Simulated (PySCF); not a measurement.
**Computed vibrations of Hf(CH3)4**

Hf(CH3)4 (singlet). PySCF 2.14.0, RKS PBE0, Hf def2-SVP with ECP60, C def2-SVP, H def2-SVP; non-relativistic Hamiltonian with scalar-relativistic core potentials where named; density fitting; no spin-orbit coupling. Central differences of gradients.

```xyz
17

Hf    0.0000    0.0000   -0.0029
C     1.2778    1.2778    1.2870
H     1.9361    1.9361    0.6890
H     0.6770    1.9344    1.9440
H     1.9344    0.6770    1.9440
C    -1.2778   -1.2778    1.2870
H    -1.9361   -1.9361    0.6890
H    -0.6770   -1.9344    1.9440
H    -1.9344   -0.6770    1.9440
C     1.2848   -1.2848   -1.2708
H     1.1094   -1.1094   -2.3489
H     2.3598   -1.1017   -1.0827
H     1.1017   -2.3598   -1.0827
C    -1.2848    1.2848   -1.2708
H    -1.1094    1.1094   -2.3489
H    -2.3598    1.1017   -1.0827
H    -1.1017    2.3598   -1.0827
```

Run from Python with OMP_NUM_THREADS=4. Where DIIS fails, smearing, a level shift and second-order steps follow.
It took 14 min on 4 threads of Intel(R) Xeon(R) Processor @ 2.50GHz (Skylake/Cascade Lake) (shared host).

Problem. What are the harmonic wavenumbers and infrared intensities?

Solution. Modes are labelled in C2v; negative numbers are unstable modes, those under 60 cm⁻¹ near the noise; a finer grid moves soft modes by up to 10 cm⁻¹.
```
cm⁻¹  km/mol  symmetry
 -84       –        a2
 -71       –        b1
 -36       –        a2
 -16       –        b2
 114     0.6        b2
 117     0.6        a1
 117     0.6        b1
 130     0.0        a2
 135     0.1        a1
 364     0.0        b1
 378     0.0        a2
 389     0.0        b2
 441     5.7        b2
 442     7.6        a1
 449     9.6        b1
 502     0.1        a1
 513    11.4        a1
 515     0.0        a2
 532   101.8        b1
 534   104.8        b2
 539    91.5        a1
1162    40.4        b1
1164    32.0        a1
1168    35.8        b2
1172     4.8        a1
1393     9.7        b1
1393    12.9        b2
1394     0.0        a2
1395     0.0        a2
1397    17.4        a1
1398     2.9        b2
1400    10.2        b1
1402     1.2        a1
3007     0.0        b1
3008     0.0        a1
3008     0.0        b2
3010     0.0        a1
3108     0.0        a2
3109     5.6        b2
3109     2.1        b1
3109     8.9        a1
3110    12.5        b2
3111     0.0        a2
3112    15.6        b1
3113     9.9        a1
```

Problem. Is this a minimum?

Solution. No: 3 unstable (and 1 more above −25 cm⁻¹, within the noise); the lowest moves the atoms so:
```
Hf   0.00  0.00  0.00
C   -0.01  0.01  0.00
H    0.27 -0.27  0.00
H   -0.01  0.29 -0.28
H   -0.29  0.01  0.28
C    0.01 -0.01  0.00
H   -0.27  0.27  0.00
H    0.01 -0.29 -0.28
H    0.29 -0.01  0.28
C    0.01  0.01  0.00
H    0.09  0.09  0.00
H    0.01 -0.06  0.07
H   -0.06  0.01 -0.07
C   -0.01 -0.01  0.00
H   -0.09 -0.09  0.00
H   -0.01  0.06  0.07
H    0.06 -0.01 -0.07
```
